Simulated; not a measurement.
Species: Hs XVIII. Configuration: [Rn] 5f5. Method: scalar-relativistic Kohn-Sham, PBE, spin-unpolarised, spherical densities, point nucleus; computed with a radial shooting solver on a logarithmic mesh with Libxc functionals.

Unscreened Slater integrals over Kohn-Sham orbitals (cm^-1). Empty in this configuration: 6d.

F0(6p,6p): 187830
F2(6p,6p): 103360
F0(6p,5f): 216330
F2(6p,5f): 91731
G2(6p,5f): 38930
G4(6p,5f): 33063
F0(6p,6s): 199880
G1(6p,6s): 122390
F0(6p,5d): 222320
F2(6p,5d): 84866
G1(6p,5d): 23599
G3(6p,5d): 24027
F0(6p,6d): 173890
F2(6p,6d): 92534
G1(6p,6d): 109770
G3(6p,6d): 70894
F0(5f,5f): 285700
F2(5f,5f): 148210
F4(5f,5f): 100260
F6(5f,5f): 75159
F0(5f,6s): 240060
G3(5f,6s): 58603
F0(5f,5d): 302320
F2(5f,5d): 156180
F4(5f,5d): 105760
G1(5f,5d): 194000
G3(5f,5d): 123440
G5(5f,5d): 89661
F0(5f,6d): 194430
F2(5f,6d): 72720
F4(5f,6d): 39986
G1(5f,6d): 22786
G3(5f,6d): 23034
G5(5f,6d): 19613
F0(6s,6s): 216480
F0(6s,5d): 248420
G2(6s,5d): 45502
F0(6s,6d): 182310
G2(6s,6d): 62588
F0(5d,5d): 323020
F2(5d,5d): 171070
F4(5d,5d): 117830
F0(5d,6d): 199020
F2(5d,6d): 66450
F4(5d,6d): 34170
G0(5d,6d): 13336
G2(5d,6d): 17922
G4(5d,6d): 16013
F0(6d,6d): 163570
F2(6d,6d): 89201
F4(6d,6d): 62285

Derived for the open shells (J is the average intra-shell exchange parameter used in DFT+U). 5f: F4/F2 = 0.676, F6/F2 = 0.507, J = (286 F2 + 195 F4 + 250 F6)/6435 = 12550 cm^-1.

The calculation behind this needed 0.27 s of wall time on one thread (processor not recorded).
